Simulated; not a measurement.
Nudged elastic band run: Cl₃H₆NSiSn

Input:

```yaml
crystal:
  periodic: [false, false, false]
  atoms:
    - { symbol: Sn, position_ang: [0.130562, 0.021974, 0.010757] }
    - { symbol: H, position_ang: [0.576512, -0.033992, 1.632436] }
    - { symbol: Cl, position_ang: [2.200785, 0.147532, -1.112149] }
    - { symbol: Cl, position_ang: [-0.9276, 1.944811, -0.802568] }
    - { symbol: Cl, position_ang: [-0.767773, -1.920352, -0.947245] }
    - { symbol: "N", position_ang: [-2.260828, -0.175785, 1.311346] }
    - { symbol: H, position_ang: [-2.876705, -0.39731, 0.544191] }
    - { symbol: Si, position_ang: [-2.830983, 1.185501, 2.298454] }
    - { symbol: H, position_ang: [-3.745328, 0.711212, 3.363966] }
    - { symbol: H, position_ang: [-1.657715, 1.820705, 2.931985] }
    - { symbol: H, position_ang: [-3.539575, 2.12778, 1.415936] }
    - { symbol: H, position_ang: [-2.133752, -1.031977, 1.829092] }
basis:
  gaussian: { orbitals: def2-SVP }
hamiltonian:
  xc: hf
neb:
  order_check: false
  images: 7
  f_tol: 0.03
  max_iterations: 60
  final_atoms:
    - { symbol: Sn, position_ang: [-0.59139894, 0.58069425, -0.29467586] }
    - { symbol: H, position_ang: [-0.59296132, -3.08412847, 1.65450781] }
    - { symbol: Cl, position_ang: [1.45746048, 0.98892405, 0.71758334] }
    - { symbol: Cl, position_ang: [-0.9206889, 2.26814104, -1.85414455] }
    - { symbol: Cl, position_ang: [-0.49063896, -1.46288502, -1.39527693] }
    - { symbol: "N", position_ang: [-2.07938412, 0.48833326, 1.01753372] }
    - { symbol: H, position_ang: [-2.52121065, -0.41524564, 1.03990721] }
    - { symbol: Si, position_ang: [-2.72332953, 1.71417506, 2.07839794] }
    - { symbol: H, position_ang: [-2.6758305, 1.27349997, 3.49103049] }
    - { symbol: H, position_ang: [-1.8801964, 2.91677101, 1.90007572] }
    - { symbol: H, position_ang: [-4.12863057, 2.04143354, 1.74640353] }
    - { symbol: H, position_ang: [-0.6855906, -2.90961406, 2.37485857] }
  initial_path:
    images:
      - { positions_ang: [[0.130562, 0.021974, 0.010757], [0.576512, -0.033992, 1.632436], [2.200785, 0.147532, -1.112149], [-0.9276, 1.944811, -0.802568], [-0.767773, -1.920352, -0.947245], [-2.260828, -0.175785, 1.311346], [-2.876705, -0.39731, 0.544191], [-2.830983, 1.185501, 2.298454], [-3.745328, 0.711212, 3.363966], [-1.657715, 1.820705, 2.931985], [-3.539575, 2.12778, 1.415936], [-2.133752, -1.031977, 1.829092]] }
      - { positions_ang: [[0.09476597, 0.01032765, 0.00582912], [0.43151463, -0.03495412, 1.74457291], [2.21457374, 0.09380657, -1.03953054], [-0.9730797, 1.95122993, -0.80043849], [-0.87393523, -1.93070474, -0.91507823], [-2.26721675, -0.12720339, 1.17303201], [-2.91281381, -0.44052696, 0.47595927], [-2.81047067, 1.15465164, 2.26773083], [-3.66637172, 0.59545831, 3.31760375], [-1.63012207, 1.77802128, 2.88914929], [-3.56502031, 2.12750304, 1.49354979], [-1.87422407, -0.77751022, 1.86382129]] }
      - { positions_ang: [[0.05896994, -0.0013187, 0.00090125], [0.28651727, -0.03591624, 1.85670981], [2.22836248, 0.04008114, -0.96691208], [-1.01855941, 1.95764887, -0.79830898], [-0.98009746, -1.94105748, -0.88291146], [-2.2736055, -0.07862178, 1.03471802], [-2.94892262, -0.48374392, 0.40772755], [-2.78995834, 1.12380229, 2.23700765], [-3.58741545, 0.47970462, 3.2712415], [-1.60252915, 1.73533756, 2.84631358], [-3.59046562, 2.12722608, 1.57116357], [-1.61469615, -0.52304343, 1.89855059]] }
      - { positions_ang: [[0.02317391, -0.01296505, -0.00402663], [0.1415199, -0.03687836, 1.96884672], [2.24215121, -0.0136443, -0.89429361], [-1.06403911, 1.9640678, -0.79617947], [-1.08625968, -1.95141022, -0.8507447], [-2.27999425, -0.03004017, 0.89640403], [-2.98503143, -0.52696088, 0.33949582], [-2.76944601, 1.09295293, 2.20628448], [-3.50845917, 0.36395093, 3.22487925], [-1.57493622, 1.69265384, 2.80347788], [-3.61591092, 2.12694911, 1.64877736], [-1.35516822, -0.26857665, 1.93327988]] }
      - { positions_ang: [[-0.01262212, -0.0246114, -0.0089545], [-0.00347747, -0.03784048, 2.08098362], [2.25593995, -0.06736973, -0.82167515], [-1.10951882, 1.97048674, -0.79404997], [-1.19242191, -1.96176296, -0.81857793], [-2.286383, 0.01854145, 0.75809004], [-3.02114023, -0.57017784, 0.27126409], [-2.74893368, 1.06210358, 2.1755613], [-3.42950289, 0.24819724, 3.178517], [-1.5473433, 1.64997012, 2.76064217], [-3.64135623, 2.12667215, 1.72639115], [-1.0956403, -0.01410986, 1.96800917]] }
      - { positions_ang: [[-0.15731633, 0.12671501, -0.08038484], [-0.15084843, -0.79941248, 1.97436467], [2.05632008, 0.19670372, -0.43686053], [-1.06231134, 2.04490031, -1.05907361], [-1.01697617, -1.83704348, -0.96275268], [-2.23463328, 0.1359894, 0.82295096], [-2.89615784, -0.53144479, 0.46342487], [-2.74253264, 1.22512145, 2.15127046], [-3.24108479, 0.50452293, 3.25664537], [-1.63055657, 1.96667034, 2.54550056], [-3.76317481, 2.1053625, 1.73139424], [-0.99312787, -0.73798591, 2.06972152]] }
      - { positions_ang: [[-0.30201053, 0.27804142, -0.15181518], [-0.29821939, -1.56098448, 1.86774572], [1.85670022, 0.46077716, -0.05204591], [-1.01510386, 2.11931389, -1.32409726], [-0.84153044, -1.71232399, -1.10692743], [-2.18288356, 0.25343735, 0.88781188], [-2.77117544, -0.49271174, 0.65558565], [-2.73613161, 1.38813932, 2.12697962], [-3.0526667, 0.76084861, 3.33477374], [-1.71376985, 2.28337057, 2.33035895], [-3.8849934, 2.08405285, 1.73639734], [-0.89061545, -1.46186196, 2.17143387]] }
      - { positions_ang: [[-0.44670473, 0.42936784, -0.22324552], [-0.44559035, -2.32255647, 1.76112677], [1.65708035, 0.72485061, 0.33276872], [-0.96789638, 2.19372747, -1.58912091], [-0.6660847, -1.5876045, -1.25110218], [-2.13113384, 0.37088531, 0.9526728], [-2.64619304, -0.45397869, 0.84774643], [-2.72973057, 1.55115719, 2.10268878], [-2.8642486, 1.01717429, 3.41290212], [-1.79698312, 2.60007079, 2.11521734], [-4.00681198, 2.06274319, 1.74140043], [-0.78810302, -2.18573801, 2.27314622]] }
      - { positions_ang: [[-0.59139894, 0.58069425, -0.29467586], [-0.59296132, -3.08412847, 1.65450781], [1.45746048, 0.98892405, 0.71758334], [-0.9206889, 2.26814104, -1.85414455], [-0.49063896, -1.46288502, -1.39527693], [-2.07938412, 0.48833326, 1.01753372], [-2.52121065, -0.41524564, 1.03990721], [-2.72332953, 1.71417506, 2.07839794], [-2.6758305, 1.27349997, 3.49103049], [-1.8801964, 2.91677101, 1.90007572], [-4.12863057, 2.04143354, 1.74640353], [-0.6855906, -2.90961406, 2.37485857]] }
```

Command:

```bash
$ dft run input.yaml --threads 4 --pin off --max-ram 5120MiB --backend cpu --events-out ev --progress --plain --runs-dir out
```

Output, in part (warnings, iteration lines, the closing report on the highest movable image, with atoms numbered from 0):

```
NEB end point (image 0): max|allowed force component| = 2.751e-2 eV/Å (the criterion of neb.relax_end_points is 1.000e-2)
NEB end point (image 8): max|allowed force component| = 1.284e-2 eV/Å (the criterion of neb.relax_end_points is 1.000e-2)
NEB iter   1: max|band force component| = 6.325e0 eV/Å  barrier→ = 6.6944 eV  barrier← = 6.0938 eV  Δτ_max = 0.2000 Å  (366 SCF iters)
NEB iter   2: max|band force component| = 3.094e0 eV/Å  barrier→ = 5.0912 eV  barrier← = 4.4906 eV  Δτ_max = 0.2000 Å  (256 SCF iters)
NEB iter   3: max|band force component| = 1.736e0 eV/Å  barrier→ = 3.9210 eV  barrier← = 3.3204 eV  Δτ_max = 0.2000 Å  (247 SCF iters)
NEB iter   4: max|band force component| = 1.303e0 eV/Å  barrier→ = 2.9940 eV  barrier← = 2.3935 eV  Δτ_max = 0.2000 Å  (247 SCF iters)
NEB iter   5: max|band force component| = 1.849e0 eV/Å  barrier→ = 2.6028 eV  barrier← = 2.0023 eV  Δτ_max = 0.2000 Å  (241 SCF iters)
NEB iter   6: max|band force component| = 1.696e0 eV/Å  barrier→ = 2.9654 eV  barrier← = 2.3648 eV  Δτ_max = 0.2000 Å  (239 SCF iters)
NEB iter   7: max|band force component| = 2.329e0 eV/Å  barrier→ = 3.0837 eV  barrier← = 2.4832 eV  Δτ_max = 0.1016 Å  (242 SCF iters)
NEB iter   8: max|band force component| = 1.496e0 eV/Å  barrier→ = 2.6438 eV  barrier← = 2.0432 eV  Δτ_max = 0.1012 Å  (239 SCF iters)
NEB iter   9: max|band force component| = 1.659e0 eV/Å  barrier→ = 2.3102 eV  barrier← = 1.7096 eV  Δτ_max = 0.0500 Å  (240 SCF iters)
NEB iter  10: max|band force component| = 1.020e0 eV/Å  barrier→ = 2.1080 eV  barrier← = 1.5075 eV  Δτ_max = 0.1021 Å  (222 SCF iters)
NEB iter  11: max|band force component| = 1.263e0 eV/Å  barrier→ = 1.7809 eV  barrier← = 1.1804 eV  Δτ_max = 0.0504 Å  (240 SCF iters)
NEB iter  12: max|band force component| = 9.972e-1 eV/Å  barrier→ = 1.6439 eV  barrier← = 1.0434 eV  CI = image 3  Δτ_max = 0.0994 Å  (226 SCF iters)
NEB iter  13: max|band force component| = 1.047e0 eV/Å  barrier→ = 1.6360 eV  barrier← = 1.0354 eV  CI = image 3  Δτ_max = 0.2000 Å  (224 SCF iters)
NEB iter  14: max|band force component| = 1.653e0 eV/Å  barrier→ = 1.6734 eV  barrier← = 1.0728 eV  CI = image 3  Δτ_max = 0.1995 Å  (250 SCF iters)
NEB iter  15: max|band force component| = 2.276e0 eV/Å  barrier→ = 1.8841 eV  barrier← = 1.2836 eV  CI = image 2  Δτ_max = 0.1987 Å  (242 SCF iters)
NEB iter  16: max|band force component| = 1.996e0 eV/Å  barrier→ = 1.8037 eV  barrier← = 1.2031 eV  CI = image 2  Δτ_max = 0.1997 Å  (236 SCF iters)
NEB iter  17: max|band force component| = 2.592e0 eV/Å  barrier→ = 2.7075 eV  barrier← = 2.1069 eV  CI = image 2  Δτ_max = 0.0998 Å  (246 SCF iters)
NEB iter  18: max|band force component| = 1.741e0 eV/Å  barrier→ = 2.6527 eV  barrier← = 2.0521 eV  CI = image 2  Δτ_max = 0.2000 Å  (246 SCF iters)
NEB iter  19: max|band force component| = 8.336e-1 eV/Å  barrier→ = 2.7770 eV  barrier← = 2.1764 eV  CI = image 2  Δτ_max = 0.1708 Å  (243 SCF iters)
NEB iter  20: max|band force component| = 7.075e-1 eV/Å  barrier→ = 2.8265 eV  barrier← = 2.2260 eV  CI = image 2  Δτ_max = 0.1941 Å  (221 SCF iters)
NEB iter  21: max|band force component| = 7.333e-1 eV/Å  barrier→ = 2.7745 eV  barrier← = 2.1739 eV  CI = image 2  Δτ_max = 0.1006 Å  (232 SCF iters)
NEB iter  22: max|band force component| = 2.950e-1 eV/Å  barrier→ = 2.7610 eV  barrier← = 2.1605 eV  CI = image 2  Δτ_max = 0.1943 Å  (237 SCF iters)
NEB iter  23: max|band force component| = 5.200e-1 eV/Å  barrier→ = 2.7523 eV  barrier← = 2.1517 eV  CI = image 2  Δτ_max = 0.1024 Å  (237 SCF iters)
NEB iter  24: max|band force component| = 1.858e-1 eV/Å  barrier→ = 2.7429 eV  barrier← = 2.1423 eV  CI = image 2  Δτ_max = 0.1418 Å  (237 SCF iters)
NEB iter  25: max|band force component| = 1.400e-1 eV/Å  barrier→ = 2.7340 eV  barrier← = 2.1335 eV  CI = image 2  Δτ_max = 0.0705 Å  (235 SCF iters)
NEB iter  26: max|band force component| = 1.026e-1 eV/Å  barrier→ = 2.7313 eV  barrier← = 2.1307 eV  CI = image 2  Δτ_max = 0.1993 Å  (216 SCF iters)
NEB iter  27: max|band force component| = 8.094e-1 eV/Å  barrier→ = 2.7305 eV  barrier← = 2.1299 eV  CI = image 2  Δτ_max = 0.0992 Å  (228 SCF iters)
NEB iter  28: max|band force component| = 1.837e-1 eV/Å  barrier→ = 2.7302 eV  barrier← = 2.1296 eV  CI = image 2  Δτ_max = 0.0956 Å  (212 SCF iters)
NEB iter  29: max|band force component| = 1.517e-1 eV/Å  barrier→ = 2.7298 eV  barrier← = 2.1293 eV  CI = image 2  Δτ_max = 0.0594 Å  (200 SCF iters)
NEB iter  30: max|band force component| = 1.491e-1 eV/Å  barrier→ = 2.7297 eV  barrier← = 2.1292 eV  CI = image 2  Δτ_max = 0.1724 Å  (203 SCF iters)
NEB iter  31: max|band force component| = 4.103e-1 eV/Å  barrier→ = 2.7296 eV  barrier← = 2.1291 eV  CI = image 2  Δτ_max = 0.0867 Å  (201 SCF iters)
NEB iter  32: max|band force component| = 1.523e-1 eV/Å  barrier→ = 2.7296 eV  barrier← = 2.1290 eV  CI = image 2  Δτ_max = 0.1307 Å  (202 SCF iters)
NEB iter  33: max|band force component| = 2.592e-1 eV/Å  barrier→ = 2.7295 eV  barrier← = 2.1289 eV  CI = image 2  Δτ_max = 0.0653 Å  (202 SCF iters)
NEB iter  34: max|band force component| = 5.628e-2 eV/Å  barrier→ = 2.7295 eV  barrier← = 2.1289 eV  CI = image 2  Δτ_max = 0.0321 Å  (200 SCF iters)
NEB iter  35: max|band force component| = 4.374e-2 eV/Å  barrier→ = 2.7295 eV  barrier← = 2.1289 eV  CI = image 2  Δτ_max = 0.0152 Å  (202 SCF iters)
NEB iter  36: max|band force component| = 2.858e-2 eV/Å  barrier→ = 2.7295 eV  barrier← = 2.1289 eV  CI = image 2  Δτ_max = 0.0000 Å  (465 SCF iters)
Total energy: -52741.37241002 eV, -1938.2096866819 hartree
Atom 0 at    -0.481133    -0.026029    -0.136592 Å, force    -0.000431    -0.004500    -0.000148 eV/Å
Atom 1 at    -0.238311    -1.336463     1.437609 Å, force     0.004765     0.004678     0.000871 eV/Å
Atom 2 at     1.576351     0.884725     0.452896 Å, force     0.000475    -0.000839     0.000792 eV/Å
Atom 3 at    -1.303596     1.692679    -1.522448 Å, force    -0.000116     0.000447    -0.000019 eV/Å
Atom 4 at    -0.527776    -1.844119    -1.586459 Å, force    -0.000763     0.000634    -0.002239 eV/Å
Atom 5 at    -2.075369    -0.030375     1.293145 Å, force     0.004648    -0.000986     0.000363 eV/Å
Atom 6 at    -2.857048    -0.560037     0.926126 Å, force     0.000892     0.002672     0.002242 eV/Å
Atom 7 at    -2.603942     1.356152     2.281841 Å, force    -0.001733     0.000032    -0.000022 eV/Å
Atom 8 at    -3.341338     0.841347     3.453823 Å, force    -0.000123    -0.000218     0.000029 eV/Å
Atom 9 at    -1.373909     2.055170     2.701459 Å, force    -0.000317     0.000365    -0.000003 eV/Å
Atom 10 at    -3.473830     2.257178     1.501945 Å, force    -0.000466    -0.000257    -0.000322 eV/Å
Atom 11 at    -1.132499    -0.890129     1.672856 Å, force    -0.006832    -0.002029    -0.001544 eV/Å
Dipole moment:    -0.647413    -0.078391     0.612611 e Å
```

It converged. Neighbouring images differ by up to 2.4 eV, so the band resolves the path poorly. A vibrational analysis at the climbing image gives one clearly imaginary mode, 2063i cm⁻¹: a first-order saddle point. The orbitals stay closed-shell, which can raise the energy where a bond breaks towards radicals; this wasn't checked here.

Final band (atoms are numbered from 1 in the order of the input):

```
image  path coordinate (Å)  energy (eV)  Sn1–H2 (Å)  N6–H12 (Å)  Sn1–N6 (Å)
    0                 0.00         0.00        1.68        1.01        2.73
    1                 1.68         0.35        1.69        1.01        2.59
    2                 3.37         2.73        2.06        1.33        2.14
    3                 4.51         0.86        2.93        2.30        2.00
    4                 5.65         0.63        3.77        3.07        1.99
    5                 6.80         0.61        4.08        3.94        1.99
    6                 7.94         0.60        4.22        4.37        1.99
    7                 9.09         0.61        4.27        3.69        1.99
    8                10.23         0.60        4.15        3.92        1.99
```

Run time: 8.1 min on 4 threads of Arm Neoverse V2, on a shared host, peak memory 0.48 GiB.
